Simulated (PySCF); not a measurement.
PySCF 2.14 output of an unrestricted BP86 calculation on a single atom or ion in cc-pVTZ-X2C, with the spin-free X2C one-electron Hamiltonian (Gaussian nucleus):

```
SCF conv_tol = 1e-09
number electrons alpha = 51  beta = 47
    A. D. Becke.,  Phys. Rev. A 38, 3098 (1988)
    J. P. Perdew.,  Phys. Rev. B 33, 8822 (1986)
cycle= 1 E= -32949.0717914361  delta_E= -0.0318  |g|= 0.293  |ddm|= 0.436
cycle= 2 E= -32949.0378019639  delta_E= 0.034  |g|=  0.6  |ddm|= 0.223
cycle= 3 E= -32949.0821574545  delta_E= -0.0444  |g|= 0.00787  |ddm|= 0.157
cycle= 4 E= -32949.0821596859  delta_E= -2.23e-06  |g|= 0.00414  |ddm|= 0.00354
cycle= 5 E= -32949.0821631088  delta_E= -3.42e-06  |g|= 0.000316  |ddm|= 0.00192
cycle= 6 E= -32949.0821631312  delta_E= -2.24e-08  |g|= 7.42e-05  |ddm|= 0.000195
cycle= 7 E= -32949.0821631323  delta_E= -1.11e-09  |g|= 7.63e-06  |ddm|= 4.31e-05
cycle= 8 E= -32949.0821631323  delta_E=    0  |g|= 8.88e-07  |ddm|= 1.27e-05
converged SCF energy = -32949.0821631323  <S^2> = 6.0042006  2S+1 = 5.0016799
```

The run itself started from symmetry-adapted Hartree-Fock orbitals and held the occupation by maximum overlap, on a logarithmic radial grid, so the iterations belong to that start.

**Question.** Which element, charge and spin multiplicity is this?

**Answer.** Cf (californium, neutral), multiplicity 5; the state was [Rn] 5f10 7s2, one real determinant.

⟨L²⟩ = 34.01 against 42 for a pure I term, so this real determinant mixes terms. Spin-orbit coupling, absent here, splits the open shell strongly.
